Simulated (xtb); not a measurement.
Method: GFN2-xTB in xtb 6.7.1.

```
xtb start.xyz --ohess tight --gfn 2 --chrg 0 --uhf 0 --iterations 400

# start.xyz
5

Sc     0.000000     0.000000     0.000000
Cl    -0.468303     2.007608    -1.646620
Cl     0.836411    -2.315898    -0.947728
O     -0.319383     0.267487     2.250974
H      0.241336    -0.282135     2.819143
```

Output:

```
[...]

 iter      E             dE          RMSdq      gap      omega  full diag
   1    -14.8639987 -0.148640E+02  0.197E-04    2.29       0.0  T
   2    -14.8639987 -0.253362E-10  0.169E-04    2.29     264.2  T
   3    -14.8639987 -0.491234E-10  0.104E-04    2.29     431.2  T

   *** convergence criteria satisfied after 3 iterations ***

         #    Occupation            Energy/Eh            Energy/eV
      -------------------------------------------------------------
         1        2.0000           -1.0919529             -29.7136
       ...           ...                  ...                  ...
         6        2.0000           -0.4927249             -13.4077
         7        2.0000           -0.4786943             -13.0259
         8        2.0000           -0.4557562             -12.4018
         9        2.0000           -0.4540005             -12.3540
        10        2.0000           -0.4519496             -12.2982
        11        2.0000           -0.4453488             -12.1186
        12        2.0000           -0.4438602             -12.0780 (HOMO)
        13                         -0.3597879              -9.7903 (LUMO)
        14                         -0.3580029              -9.7418
        15                         -0.3544296              -9.6445
        16                         -0.3498485              -9.5199
        17                         -0.3495859              -9.5127
       ...                                ...                  ...
        32                          0.5555552              15.1174
      -------------------------------------------------------------
                  HL-Gap            0.0840722 Eh            2.2877 eV
             Fermi-level           -0.4018240 Eh          -10.9342 eV


         :::::::::::::::::::::::::::::::::::::::::::::::::::::
         ::                     SUMMARY                     ::
         :::::::::::::::::::::::::::::::::::::::::::::::::::::
         :: total energy             -14.814634181127 Eh    ::
         :: gradient norm              0.000258190548 Eh/a0 ::
         :: HOMO-LUMO gap              2.287721801953 eV    ::
         ::.................................................::
         :: SCC energy               -14.863996020057 Eh    ::
         :: -> isotropic ES            0.115540063853 Eh    ::
         :: -> anisotropic ES          0.002192747578 Eh    ::
         :: -> anisotropic XC         -0.007473275008 Eh    ::
         :: -> dispersion             -0.003281109607 Eh    ::
         :: repulsion energy           0.049361838930 Eh    ::
         :: add. restraining           0.000000000000 Eh    ::
         :: total charge               0.000000000000 e     ::
         :::::::::::::::::::::::::::::::::::::::::::::::::::::

           -------------------------------------------------
          |                Numerical Hessian                |
           -------------------------------------------------
step length          :   0.00500
SCC accuracy         :   0.30000
Hessian scale factor :   1.00000
frozen atoms in %    :   0.00000    0
RMS gradient         :   0.00026
estimated CPU  time      0.00 min
estimated wall time      0.00 min

writing file <hessian>.

 projected vibrational frequencies (cm⁻¹)
eigval :       -0.00    -0.00    -0.00     0.00     0.00     0.00
eigval :       64.79    73.37    74.26   292.43   305.24   386.61
eigval :      456.27   599.49  3668.29
           -------------------------------------------------
          |                Property Printout                |
           -------------------------------------------------

    * Orbital Energies and Occupations

         #    Occupation            Energy/Eh            Energy/eV
      -------------------------------------------------------------
         1        2.0000           -1.0919529             -29.7135
         2        2.0000           -1.0794063             -29.3721
         3        2.0000           -0.7331433             -19.9498
         4        2.0000           -0.5863167             -15.9545
         5        2.0000           -0.4973068             -13.5324
         6        2.0000           -0.4927248             -13.4077
         7        2.0000           -0.4786943             -13.0259
         8        2.0000           -0.4557562             -12.4018
         9        2.0000           -0.4540005             -12.3540
        10        2.0000           -0.4519495             -12.2982
        11        2.0000           -0.4453487             -12.1186
        12        2.0000           -0.4438601             -12.0780 (HOMO)
        13                         -0.3597877              -9.7903 (LUMO)
        14                         -0.3580027              -9.7417
        15                         -0.3544293              -9.6445
        16                         -0.3498483              -9.5199
        17                         -0.3495857              -9.5127
        18                         -0.1267853              -3.4500
        19                         -0.0942949              -2.5659
        20                          0.0251264               0.6837
        21                          0.0253815               0.6907
        22                          0.0263719               0.7176
        23                          0.0266454               0.7251
       ...                                ...                  ...
        32                          0.5555554              15.1174
      -------------------------------------------------------------
                  HL-Gap            0.0840724 Eh            2.2877 eV
             Fermi-level           -0.4018239 Eh          -10.9342 eV

     #   Z          covCN         q      C6AA      α(0)
     1  21 Sc       2.187     0.964   194.415    31.059
     2  17 Cl       0.738    -0.337   109.760    16.025
     3  17 Cl       0.738    -0.337   109.764    16.025
     4   8 O        1.511    -0.626    25.919     6.866
     5   1 H        0.810     0.337     0.619     1.235

 Mol. C6AA /au·bohr⁶  :       1607.578918
 Mol. C8AA /au·bohr⁸  :      99197.150219
 Mol. α(0) /au        :         71.210758

Wiberg/Mayer (AO) data.
largest (>0.10) Wiberg bond orders for each atom

 ---------------------------------------------------------------------------
     #   Z sym  total        # sym  WBO       # sym  WBO       # sym  WBO
 ---------------------------------------------------------------------------
     1  21 Sc   3.102 --     4 O    1.065     2 Cl   1.008     3 Cl   1.008
     2  17 Cl   1.145 --     1 Sc   1.008
     3  17 Cl   1.145 --     1 Sc   1.008
     4   8 O    2.056 --     1 Sc   1.065     5 H    0.861
     5   1 H    0.886 --     4 O    0.861
 ---------------------------------------------------------------------------

Topologies differ in total number of bonds
Writing topology from bond orders to xtbtopo.mol

molecular dipole:
                 x           y           z       tot (Debye)
 q only:       -0.035       0.013       1.217
   full:       -0.047       0.019       1.577       4.010
molecular quadrupole (traceless):
                xx          xy          yy          xz          yz          zz
 q only:        3.677       3.606      -6.535       0.248      -0.038       2.857
  q+dip:        4.852       4.914      -9.068       0.302      -0.016       4.216
   full:        6.905       5.992     -10.076       0.386       0.019       3.171

           -------------------------------------------------
          |                Geometry Summary                 |
           -------------------------------------------------

      molecular mass/u    :      132.8691291
   center of mass at/Å    :        0.0839515      -0.0745457      -0.3353180
  moments of inertia/u·Å² :        0.1417906E+03   0.2452541E+03   0.3870447E+03
rotational constants/cm⁻¹ :        0.1188910E+00   0.6873538E-01   0.4355475E-01

 * 4 selected distances

     #   Z          #   Z                                           value/Å
     1  21 Sc       2  17 Cl                                      2.2323296
     1  21 Sc       3  17 Cl                                      2.2326667 (max)
     1  21 Sc       4   8 O                                       1.7706263
     4   8 O        5   1 H                                       0.9577912 (min)

 * 3 distinct bonds (by element types)

   Z      Z             #   av. dist./Å        max./Å        min./Å
   1 H    8 O           1     0.9577912     0.9577912     0.9577912
   8 O   21 Sc          1     1.7706263     1.7706263     1.7706263
  17 Cl  21 Sc          2     2.2324982     2.2326667     2.2323296

           -------------------------------------------------
          |               Frequency Printout                |
           -------------------------------------------------
 projected vibrational frequencies (cm⁻¹)
eigval :       -0.00    -0.00    -0.00     0.00     0.00     0.00
eigval :       64.79    73.37    74.26   292.43   305.24   386.61
eigval :      456.27   599.49  3668.29
 reduced masses (amu)
   1: 30.05   2: 35.17   3: 36.16   4: 36.35   5: 28.62   6: 31.16   7: 35.78   8: 22.57
   9: 33.94  10:  5.86  11: 33.85  12: 39.33  13:  2.59  14: 25.28  15:  1.88
 IR intensities (km·mol⁻¹)
   1:  1.64   2:  0.92   3:  0.34   4:  0.13   5:  2.28   6:  1.18   7: 40.77   8:  3.44
   9: 12.45  10:150.66  11:  8.57  12:168.83  13:132.28  14:106.95  15: 69.51
 Raman intensities (Ä⁴*amu⁻¹)
   1:  0.00   2:  0.00   3:  0.00   4:  0.00   5:  0.00   6:  0.00   7:  0.00   8:  0.00
Molecule has the following symmetry elements: (C2) 2*(sigma)
It seems to be the C2v point group
   9:  0.00  10:  0.00  11:  0.00  12:  0.00  13:  0.00  14:  0.00  15:  0.00
 output can be read by thermo (or use thermo option).
 writing <g98.out> molden fake output.
 recommended (thermochemical) frequency scaling factor: 1.0
           -------------------------------------------------
          |             Thermodynamic Functions             |
           -------------------------------------------------

c2v symmetry found (for desy threshold:  0.10E+00) used in thermo

          ...................................................
          :                      SETUP                      :
          :.................................................:
          :  # frequencies                           9      :
          :  # imaginary freq.                       0      :
          :  linear?                             false      :
          :  only rotor calc.                    false      :
          :  symmetry                              c2v      :
          :  rotational number                       2      :
          :  scaling factor                  1.0000000      :
          :  rotor cutoff                   50.0000000 cm⁻¹ :
          :  imag. cutoff                  -20.0000000 cm⁻¹ :
          :.................................................:

    mode    ω/cm⁻¹     T·S(HO)/kcal·mol⁻¹    T·S(FR)/kcal·mol⁻¹   T·S(vib)
   ------------------------------------------------------------------------
       1     64.79    -1.28376 ( 73.82%)    -0.97949 ( 26.18%)    -1.20409
       2     73.37    -1.21075 ( 82.26%)    -0.94269 ( 17.74%)    -1.16319
       3     74.26    -1.20371 ( 82.95%)    -0.93913 ( 17.05%)    -1.15859
       4    292.43    -0.43526 ( 99.91%)    -0.53326 (  0.09%)    -0.43534
   ------------------------------------------------------------------------

   temp. (K)  partition function   enthalpy   heat capacity  entropy
                                   cal/mol     cal/K/mol   cal/K/mol   J/K/mol
 298.15  VIB   100.                 2485.615     12.539     16.916
         ROT  0.140E+06              888.752      2.981     26.531
         INT  0.140E+08             3374.368     15.520     43.446
         TR   0.148E+28             1481.254      4.968     40.547
         TOT                        4855.6217    20.4878    83.9930   351.4267

       T/K    H(0)-H(T)+PV         H(T)/Eh          T*S/Eh         G(T)/Eh
   ------------------------------------------------------------------------
    298.15    0.773793E-02    0.212264E-01    0.399078E-01   -0.186814E-01
   ------------------------------------------------------------------------

         :::::::::::::::::::::::::::::::::::::::::::::::::::::
         ::                  THERMODYNAMIC                  ::
         :::::::::::::::::::::::::::::::::::::::::::::::::::::
         :: total free energy         -14.833315585858 Eh   ::
         ::.................................................::
         :: total energy              -14.814634181152 Eh   ::
         :: zero point energy           0.013488448618 Eh   ::
         :: G(RRHO) w/o ZPVE           -0.032169853324 Eh   ::
         :: G(RRHO) contrib.           -0.018681404705 Eh   ::
         :::::::::::::::::::::::::::::::::::::::::::::::::::::

optimized geometry written to: xtbopt.xyz

           -------------------------------------------------
          | TOTAL ENERGY              -14.814634181152 Eh   |
          | TOTAL ENTHALPY            -14.793407806752 Eh   |
          | TOTAL FREE ENERGY         -14.833315585858 Eh   |
          | GRADIENT NORM               0.000258166228 Eh/α |
          | HOMO-LUMO GAP               2.287727302344 eV   |
           -------------------------------------------------

------------------------------------------------------------------------
```

Cost: about 0.4 core-seconds (a rough figure).
